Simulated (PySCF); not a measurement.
**Electronic absorption of C3H11N3Si**

Compound: C3H11N3Si.
Z-matrix (Å and degrees, GFN2-xTB geometry), rows numbered from 1:
```
N 
C   1  1.4655
Si  2  1.9049  1  112.49
N   3  1.7204  2  112.58  1   173.34
C   4  1.4459  3  109.37  2  -143.47
C   5  1.5267  4  105.90  3    36.78
N   6  1.4473  5  106.23  4   -37.61
H   1  1.0146  2  109.27  3    57.99
H   1  1.0151  2  109.44  3   -58.46
H   2  1.0915  1  107.11  3   124.05
H   2  1.0903  1  106.68  3  -121.99
H   3  1.4776  2  108.92  1   -54.53
H   4  1.0061  3  123.32  2    79.07
H   5  1.0939  4  110.49  3   157.11
H   5  1.0984  4  111.58  3   -82.16
H   6  1.0950  5  110.82  4  -157.60
H   6  1.0978  5  109.59  4    82.90
H   7  1.0058  3  125.60  2   -29.62
```

Computed, not measured: PySCF 2.14.0, density-fitted response routines, TDDFT PBE0/def2-SVPD, vertical, gas phase, core orbitals frozen in the response.

Problem. What does the calculation give for the low-lying excited states?

Solution. 

| state | λ (nm) | E (eV) | f | main configurations (H = HOMO, L = LUMO) |
| --- | --- | --- | --- | --- |
| S1 | 233.3 | 5.31 | 0.0012 | H→L (94%) |
| S2 | 216.4 | 5.73 | 0.0014 | H→L+1 (84%) |
| S3 | 210.6 | 5.89 | 0.011 | H-1→L (72%), H→L+2 (10%) |
| S4 | 209.2 | 5.93 | 0.0025 | H-1→L+1 (88%) |
| S5 | 199.6 | 6.21 | 0.018 | H→L+2 (66%), H-1→L (15%) |
| S6 | 191.4 | 6.48 | 0.058 | H-2→L (56%), H-2→L+1 (18%), H-1→L+2 (12%) |

Triplets, Tamm–Dancoff:

```tsv
state	E (eV)	λ (nm)	main configurations (H = HOMO, L = LUMO)
T1	5.02	246.9	H→L (89%)
T2	5.56	222.9	H→L+1 (45%), H-1→L (31%)
```

The lowest singlet comes at 233 nm (513 kJ/mol) in the ultraviolet; it is very weak; its leading configuration is HOMO→LUMO (94%). The most intense listed level is S6 at 6.48 eV (191 nm, f = 0.058), 1.16 eV above S1. It is the last of those listed, so stronger ones may follow. Löwdin shares by element: HOMO nitrogen 48% or more, carbon 17% or more, silicon 10% (atoms not listed hold the other 25%); LUMO hydrogen 28% or more, silicon 17%, nitrogen 12% or more (atoms not listed hold the other 43%). Orbital energies (eV): HOMO-3 -9.43, HOMO-2 -7.15, HOMO-1 -6.59, HOMO -6.18, LUMO 0.46, LUMO+1 0.62, LUMO+2 1.13. The oscillator strengths of these states sum to 0.093; summed over the whole spectrum of an exact calculation they would give the number of electrons, 64 (Thomas–Reiche–Kuhn). Of the 6 states listed, 3 reach f = 0.01 and none stays under 0.0005. The window holds the lowest 6 singlets.

One conformer stands for the species.

Run time: the TDDFT PBE0/def2-SVPD run behind this (18 atoms in its input) took 35 s (wall time) on one thread of Arm Neoverse V1, with a peak memory of 0.96 GiB. The host was shared, so the time is rough.
